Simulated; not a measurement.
The numbers below are computed, except where a source is named.
Question: These are the eigenvalues of the occupied orbitals of an atom or ion with whole-number occupations (hartree). Level of theory: scalar-relativistic Kohn-Sham, r2SCAN, spin-polarised, spherical densities, finite nucleus; meta-GGA in the generalised Kohn-Sham scheme; Fermi nuclear charge, rms radius of each element as measured or else 0.836 A^(1/3) + 0.57 fm (a radial shooting solver on a logarithmic mesh with Libxc functionals).

1s up: -3927.097
1s down: -3927.062
2s up: -877.7039
2s down: -877.3332
2p up: -772.9212
2p down: -772.6096
3s up: -340.3089
3s down: -339.8398
3p up: -309.8907
3p down: -309.4201
3d up: -286.0245
5s up: -108.0793

Which element is it, and in what charge state? The configuration may be excited. Open shells, if any, are filled with parallel spins first.

Answer: Z = 87, francium, charge +67: Fr67+ in [Ar] 3d1 5s1. The list shows which subshells hold electrons but not how many an open one holds; the 1s level, -3927.1 hartree, gives Z - s = 88.6 by -(Z - s)^2/2, which with screening and relativity narrows Z to a few neighbours, and the depths of the outer levels then fix element, charge and occupations together.

The calculation behind this took 0.13 s of wall time on one thread (processor not recorded).
